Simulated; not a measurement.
Two isomers of C3H9NSi: A = `C=CCN[SiH3]`, B = `CC(C)=N[SiH3]`.

Gas-phase electronic energies from the program, PBE0-D4/def2-TZVP geometries. CCSD(T)/CBS is the MP2 limit (def2-TZVPP, def2-QZVPP) plus CCSD(T) − MP2 in def2-TZVPP, frozen cores. Functionals use def2-TZVPP. B3LYP here is the variant with VWN-RPA as its local correlation; programs differ in this. One conformer a species, not always the lowest.

**Question.** Which isomer does CCSD(T)/CBS put lower? Give the gap. (Best estimate.)

**Answer.** The calculation gave: B, by 36.1 kJ/mol.

**Question.** Give E(B) − E(A) in kJ/mol with CCSD(T)/def2-TZVPP, B2PLYP, ωB97M-V, B3LYP-D4, B3LYP, r2SCAN-D4, PBE-D4. (Best estimate.)

**Answer.** The calculation gave: CCSD(T)/def2-TZVPP -38.4, B2PLYP -40.5, ωB97M-V -40.7, B3LYP-D4 -41.7, B3LYP -39.7, r2SCAN-D4 -48.3, PBE-D4 -46.4. None reverses the order clearly.

Largest T1 diagnostic: 0.012.

From PBE to PBE0 (25 % exact exchange), in def2-TZVPP and without D4, E(B) − E(A) moves by +3.3 kJ/mol.

Wall-clock times of runs on species here (14 atoms): PBE-D4/def2-TZVPP single point (2 runs), 3.3 to 3.4 s each; CCSD(T)/def2-TZVPP single point (2 runs), 4.3 to 5.4 min each. They ran on 4 threads of Arm Neoverse V1 (where recorded). Some hosts were shared with other jobs. The program was a development build.
